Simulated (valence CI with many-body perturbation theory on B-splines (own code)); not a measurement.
## E1 transitions of Sg3+

Level of theory: relativistic CI+MBPT: three valence electrons over a frozen Dirac-Fock core [Rn] 5f14, radial functions for each j: 7 s, 7 p, 8 d, 6 f, 4 g, 1 h, with the one-electron correlation potential Σ1, the two-electron term Σ2, the three-electron term Σ3, Breit, model QED; selected CI, second order for the rest (own B-spline code, finite nucleus).

No measured levels were compared; by estimate terms of the open shell hold to 2 to 4 % of their energy, and close levels can change places; different configurations can be misplaced against each other by 1,000 to 8,000 cm⁻¹. The list stops below the first excitations out of the core.

Lines 201 to 250 of 600 in falling wavelength, among levels below 170239 cm⁻¹, chosen from the strongest by gf and those to the six lowest levels. Wavelengths and rates use the calculated energies, so an error of 2000 cm⁻¹ moves a line at 1394 Å by 2.8 % and its rate by three times that or more. Electric multipoles are in the length gauge, E1 and E2 with the static RPA response of the core. Weak lines are less certain than strong ones. Lines between different terms over intervals too small for the method are left out, as are lines whose strength nearly cancels. Where a level lies close to another of its J and parity, the split of strength between their lines is uncertain. The highest levels of a list are the least certain.

Levels are named by their leading jj configuration (3d3/2^4 stands for four electrons in 3d with j = 3/2), which in mixed levels can hold well under half, so a name can repeat and another be missing. Letters in brackets count levels of one name in rising energy.

| λ vac (Å) | Upper | Lower | A (s⁻¹) | S (a.u.) with core polarisation | S without |
| --- | --- | --- | --- | --- | --- |
| 1394 | (6d3/2^2 7p3/2) J=7/2 [a] | (6d3/2 6d5/2^2) J=7/2 [a] | 2.10e+08 | 2.24e+00 | 2.99e+00 |
| 1393 | (6d3/2 7s 7p1/2) J=3/2 [b] | (6d3/2^2 6d5/2) J=5/2 | 1.24e+08 | 6.63e-01 | 8.86e-01 |
| 1393 | (6d3/2 7s 8s) J=3/2 | (6d3/2^2 7p3/2) J=3/2 [a] | 1.87e+08 | 9.95e-01 | 1.34e+00 |
| 1392 | (6d3/2 6d5/2 8s) J=7/2 [b] | (6d3/2^2 7p3/2) J=7/2 [b] | 3.03e+08 | 3.23e+00 | 3.98e+00 |
| 1387 | (6d3/2 6d5/2 7d3/2) J=9/2 | (6d3/2^2 7p3/2) J=7/2 [b] | 6.57e+07 | 8.66e-01 | 9.00e-01 |
| 1382 | (6d3/2 7p1/2 7p3/2) J=5/2 | (6d3/2^2 7p3/2) J=5/2 [b] | 2.34e+08 | 1.83e+00 | 2.44e+00 |
| 1382 | (6d3/2 6d5/2 7p1/2) J=3/2 [a] | (6d3/2^2 7s) J=5/2 | 2.88e+08 | 1.50e+00 | 2.01e+00 |
| 1382 | (6d3/2^2 7p3/2) J=5/2 [b] | (6d3/2 6d5/2^2) J=7/2 [a] | 2.08e+08 | 1.62e+00 | 2.15e+00 |
| 1377 | (6d3/2 6d5/2 7p3/2) J=5/2 [b] | (6d3/2 6d5/2^2) J=7/2 [b] | 1.56e+08 | 1.21e+00 | 1.59e+00 |
| 1374 | (6d5/2^2 7p1/2) J=9/2 | (6d3/2 6d5/2 7s) J=9/2 | 6.78e+07 | 8.69e-01 | 1.17e+00 |
| 1367 | (6d3/2 6d5/2 7p3/2) J=9/2 [a] | (6d3/2 6d5/2^2) J=11/2 | 1.83e+08 | 2.31e+00 | 2.89e+00 |
| 1363 | (6d3/2 6d5/2 7p3/2) J=5/2 [c] | (6d3/2 6d5/2^2) J=5/2 [c] | 1.28e+08 | 9.59e-01 | 1.14e+00 |
| 1362 | (6d3/2^2 7d3/2) J=5/2 | (6d3/2 7s 7p1/2) J=3/2 [b] | 8.81e+07 | 6.59e-01 | 7.05e-01 |
| 1360 | (6d5/2 7s 7p1/2) J=5/2 | (6d3/2 6d5/2 7s) J=7/2 [a] | 4.87e+08 | 3.63e+00 | 4.93e+00 |
| 1359 | (6d3/2 6d5/2 8s) J=7/2 [b] | (6d3/2^2 7p3/2) J=5/2 [b] | 7.78e+07 | 7.72e-01 | 9.49e-01 |
| 1359 | (6d3/2^2 7p3/2) J=7/2 [b] | (6d3/2 6d5/2 7s) J=9/2 | 1.02e+08 | 1.01e+00 | 1.36e+00 |
| 1357 | (6d3/2 6d5/2 7p1/2) J=3/2 [b] | (6d3/2^2 6d5/2) J=3/2 | 1.13e+08 | 5.59e-01 | 7.50e-01 |
| 1356 | (6d3/2 6d5/2 7p3/2) J=7/2 [b] | (6d5/2^2 7s) J=9/2 | 1.37e+08 | 1.35e+00 | 1.69e+00 |
| 1354 | (6d3/2 6d5/2 7p1/2) J=5/2 [c] | (6d3/2^2 6d5/2) J=5/2 | 1.78e+08 | 1.31e+00 | 1.75e+00 |
| 1352 | (6d3/2 6d5/2 7p1/2) J=7/2 [b] | (6d3/2^2 6d5/2) J=5/2 | 2.04e+07 | 1.99e-01 | 2.74e-01 |
| 1352 | (6d3/2 6d5/2 8s) J=3/2 | (6d3/2^2 7p3/2) J=3/2 [a] | 1.38e+08 | 6.71e-01 | 8.04e-01 |
| 1350 | (6d3/2^2 7p3/2) J=7/2 [b] | (6d3/2 6d5/2^2) J=7/2 [a] | 2.30e+08 | 2.24e+00 | 3.01e+00 |
| 1349 | (6d5/2^2 7p1/2) J=1/2 | (6d3/2 6d5/2 7s) J=1/2 | 2.77e+08 | 6.72e-01 | 8.85e-01 |
| 1348 | (6d3/2 6d5/2 8s) J=7/2 [b] | (6d3/2^2 7p3/2) J=7/2 [a] | 1.48e+08 | 1.44e+00 | 1.92e+00 |
| 1344 | (6d3/2 6d5/2 7p3/2) J=5/2 [e] | (6d3/2 6d5/2^2) J=3/2 [c] | 3.14e+08 | 2.26e+00 | 2.63e+00 |
| 1344 | (6d3/2 6d5/2 7d3/2) J=9/2 | (6d3/2^2 7p3/2) J=7/2 [a] | 7.15e+07 | 8.56e-01 | 9.06e-01 |
| 1343 | (6d3/2 6d5/2 7p1/2) J=3/2 [a] | (6d3/2^2 7s) J=3/2 | 4.21e+07 | 2.02e-01 | 2.72e-01 |
| 1343 | (6d3/2 7p1/2 7p3/2) J=5/2 | (6d3/2^2 7p3/2) J=3/2 [a] | 2.22e+08 | 1.59e+00 | 1.99e+00 |
| 1339 | (6d5/2 7s 7p3/2) J=7/2 [a] | (6d5/2^2 7s) J=7/2 | 1.09e+08 | 1.04e+00 | 1.32e+00 |
| 1339 | (6d3/2 7s 7p1/2) J=3/2 [b] | (6d3/2^2 7s) J=5/2 | 8.51e+08 | 4.03e+00 | 5.45e+00 |
| 1338 | (6d5/2 7s 7p3/2) J=7/2 [a] | (6d5/2^2 7s) J=5/2 [b] | 3.16e+08 | 2.98e+00 | 3.66e+00 |
| 1336 | (6d5/2^2 7p3/2) J=5/2 [a] | (6d5/2^2 7s) J=7/2 | 2.56e+08 | 1.81e+00 | 2.31e+00 |
| 1333 | (7s 7p1/2^2) J=1/2 | (6d3/2 7s 7p1/2) J=3/2 [b] | 7.02e+08 | 1.64e+00 | 2.29e+00 |
| 1333 | (7s^2 7p1/2) J=1/2 | (6d3/2 7s^2) J=3/2 | 6.18e+08 | 1.44e+00 | 1.98e+00 |
| 1332 | (6d3/2 6d5/2 7p3/2) J=9/2 [b] | (6d3/2 6d5/2^2) J=7/2 [b] | 1.53e+08 | 1.78e+00 | 2.15e+00 |
| 1324 | (6d5/2^2 7p3/2) J=9/2 | (6d5/2^2 7s) J=7/2 | 1.69e+08 | 1.94e+00 | 2.49e+00 |
| 1321 | (6d5/2 7s 7p1/2) J=7/2 | (6d3/2 6d5/2 7s) J=7/2 [a] | 1.53e+08 | 1.40e+00 | 1.90e+00 |
| 1316 | (6d3/2 7s 7p1/2) J=1/2 | (6d3/2^2 7s) J=3/2 | 4.13e+08 | 9.29e-01 | 1.27e+00 |
| 1316 | (6d3/2 6d5/2 7p1/2) J=3/2 [b] | (6d3/2^2 6d5/2) J=5/2 | 3.49e+08 | 1.57e+00 | 2.13e+00 |
| 1310 | (6d3/2 6d5/2 7p1/2) J=5/2 [b] | (6d3/2^3) J=3/2 | 1.04e+07 | 6.93e-02 | 9.83e-02 |
| 1308 | (6d3/2^2 7p3/2) J=5/2 [b] | (6d3/2 7s^2) J=3/2 | 1.05e+08 | 6.99e-01 | 9.13e-01 |
| 1307 | (6d5/2 7s 7p3/2) J=3/2 [a] | (6d5/2^3) J=3/2 | 3.55e+08 | 1.57e+00 | 1.92e+00 |
| 1306 | (6d3/2^2 7d5/2) J=9/2 | (6d3/2 6d5/2 7p1/2) J=7/2 [b] | 5.92e+07 | 6.51e-01 | 7.33e-01 |
| 1303 | (6d3/2 6d5/2 7p3/2) J=1/2 [c] | (6d3/2 6d5/2^2) J=3/2 [c] | 1.20e+09 | 2.61e+00 | 3.19e+00 |
| 1302 | (6d3/2 7s 7p1/2) J=3/2 [b] | (6d3/2^2 7s) J=3/2 | 7.58e+07 | 3.30e-01 | 4.26e-01 |
| 1302 | (6d3/2 6d5/2 7p1/2) J=5/2 [c] | (6d3/2^2 7s) J=5/2 | 8.00e+07 | 5.23e-01 | 7.21e-01 |
| 1301 | (6d3/2 6d5/2 7p1/2) J=7/2 [b] | (6d3/2^2 7s) J=5/2 | 5.64e+07 | 4.90e-01 | 6.56e-01 |
| 1299 | (6d5/2 7s 7p3/2) J=3/2 [a] | (6d5/2^2 7s) J=1/2 | 5.08e+08 | 2.20e+00 | 2.64e+00 |
| 1298 | (6d3/2^2 7d5/2) J=7/2 | (6d3/2 6d5/2 7p1/2) J=9/2 | 1.12e+08 | 9.68e-01 | 1.11e+00 |
| 1296 | (6d3/2 6d5/2 8s) J=3/2 | (6d5/2 7s 7p1/2) J=5/2 | 2.80e+08 | 1.20e+00 | 1.24e+00 |

Cost: the run behind this took 2.6 min (wall time) on one thread of Arm Neoverse V1. The host was shared, so the time is rough.
